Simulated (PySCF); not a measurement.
## Vertical excitation energies

Compound: C4H12NOP.
Atom-mapped SMILES: `[CH3:1][NH:2][P:3]([CH3:4])[CH2:5][O:6][CH3:7]` (hydrogens: H8, H9, H10 on C1; H11 on N2; H12, H13, H14 on C4; H15, H16 on C5; H17, H18, H19 on C7)

Computed, not measured: TDDFT PBE0/def2-SVPD, vertical, gas phase, core orbitals frozen in the response (PySCF 2.14.0, density-fitted response routines). Isolated species at its GFN2-xTB geometry (one conformer only). Torsions of this conformer, `[CH3:1][NH:2][P:3]([CH3:4])[CH2:5][O:6][CH3:7]`: C1–N2–P3–C4 -89°, N2–P3–C5–O6 53°, P3–C5–O6–C7 -178°.

Q: What does the calculation give for the low-lying excited states?

A: 

| state | E (eV) | λ (nm) | ν̃ (cm⁻¹) | f | \|μ\| (D) | main configurations (H = HOMO, L = LUMO) |
| --- | --- | --- | --- | --- | --- | --- |
| S1 | 5.85 | 212.1 | 47150 | 0.0077 | 0.59 | H→L (68%), H→L+1 (21%) |
| S2 | 6.25 | 198.4 | 50410 | 0.012 | 0.72 | H→L+1 (57%), H→L (27%), H→L+2 (10%) |
| S3 | 6.46 | 192.0 | 52090 | 0.051 | 1.44 | H-1→L (46%), H→L+2 (25%), H→L+1 (10%) |
| S4 | 6.60 | 188.0 | 53200 | 0.068 | 1.64 | H→L+2 (50%), H-1→L (37%) |
| S5 | 6.73 | 184.3 | 54260 | 0.030 | 1.09 | H→L+3 (78%) |
| S6 | 6.79 | 182.6 | 54760 | 0.068 | 1.62 | H-1→L+1 (68%), H-1→L (8%) |
| S7 | 7.02 | 176.5 | 56660 | 0.049 | 1.35 | H→L+4 (37%), H→L+5 (31%), H-1→L+2 (14%) |
| S8 | 7.07 | 175.3 | 57040 | 0.048 | 1.34 | H-1→L+2 (61%), H→L+4 (13%), H-1→L+1 (9%) |

Triplets (Tamm–Dancoff): T1 5.08 eV, H→L+1 (30%), H→L (26%), H-1→L+1 (10%); T2 5.68 eV, H→L+2 (50%), H-1→L+2 (12%); T3 5.79 eV, H→L (35%), H-1→L (28%), H-1→L+1 (20%).

The lowest singlet comes at 212 nm (564 kJ/mol) in the ultraviolet; it is weak; its leading configuration is HOMO→LUMO (68%). The largest oscillator strength of a single state is 0.068. Löwdin shares by element: HOMO nitrogen 34%, phosphorus 31%, carbon 20% or more (atoms not listed hold the other 15%); LUMO carbon 34% or more, phosphorus 8% (atoms not listed hold the other 58%). The oscillator strengths of these states sum to 0.333; summed over the whole spectrum of an exact calculation they would give the number of electrons, 66 (Thomas–Reiche–Kuhn). Weighted by f, the mean energy of these states is 6.73 eV. The listed states span 1.23 eV, and the widest gap between neighbours is 0.40 eV (S1 to S2). Singlets were solved by full linear response, triplets in the Tamm–Dancoff approximation.

The TDDFT PBE0/def2-SVPD run behind this (19 atoms in its input) took 68 s on one thread (processor not recorded).
